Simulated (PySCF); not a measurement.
Trend along the halogens: MSn cations

CCSD(T) with double-zeta basis sets in PySCF, for the lowest determinant that a PBE0 search found; no spin–orbit coupling. De refers to high-spin ground-configuration atoms (the charge goes to the atom of lower measured ionisation energy or higher electron affinity, which is not always the lowest computed limit).

| M | basis | reference, frozen orbitals | charged atom | state (unpaired electrons) | Re (Å) | ωe (cm⁻¹) | De (eV) |
| --- | --- | --- | --- | --- | --- | --- | --- |
| F | x2c-SVPall | RHF, 19 | Sn+ | singlet (closed shell) | 1.906 | 700 | 4.63 |
| Cl | def2-SVP | RHF, 9 | Sn+ | singlet (closed shell) | 2.298 | 429 | 3.75 |
| Br | def2-SVP | RHF, 13 | Sn+ | singlet (closed shell) | 2.437 | 298 | 3.47 |
| I | x2c-SVPall | RHF, 36 | Sn+ | singlet (closed shell) | 2.635 | 238 | 3.20 |
| At | def2-SVP | RHF, 8 | Sn+ | singlet (closed shell) | 2.719 | 205 | n/a |

The shortest bond is that of SnF⁺ (1.906 Å), the longest that of SnAt⁺ (2.719 Å).

The rows differ in basis set, which adds steps of its own.

Down a group the atoms grow and get heavier, so bonds lengthen and wavenumbers fall; this series shows no clear exception.

Correlated steps freeze the inner cores (8 to 36 orbitals); shallow outer-core shells are correlated. Correlated levels converge slowly with the basis: in double zeta they bind strong bonds too weakly, by up to about 1 eV, and carry superposition errors of some tenths. Spin–orbit coupling is left out, which matters for elements this heavy, above all for dissociation energies. For an ion De counts to the pair picked by the measured ionisation energies or electron affinities, which need not be the lowest pair at this level. Where the molecule has an RHF reference, its open-shell atoms are computed with UHF.
